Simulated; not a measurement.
Kinetic energies: the exact non-interacting value of the Kohn-Sham orbitals and orbital-free approximations, in hartree. Species: As3+ [Ar] 3d10 4s2; At2+ [Hg] 6p3; Mo [Kr] 4d5 5s1. Method: non-relativistic Kohn-Sham, PBE, spin-polarised, spherical densities, point nucleus; computed with a radial shooting solver on a logarithmic mesh with Libxc functionals. Every spin shell is full or empty, so the densities are truly spherical. Functionals are evaluated on that one density, not self-consistently.

functional         As3+     At2+       Mo
exact           2232.13  21265.0  3975.27
Thomas-Fermi     2096.0    20305   3753.8
von Weizsacker   1067.9   7375.8   1750.8
TF + vW          3163.9    27681   5504.6
TF + vW/9        2214.7    21125   3948.4
TF + vW/5        2309.6    21780   4104.0
APBEK            2233.5    21278   3981.0
Perdew 92        2214.9    21126   3948.7
Thakkar          2220.8    21099   3955.4
LKT              2736.1    24575   4792.0
PG1              2630.9    23844   4618.9
Ernzerhof        2222.8    21168   3960.7

Cost: 3 timed runs behind this took 0.28 to 0.48 s of wall time each, on one thread (processor not recorded).
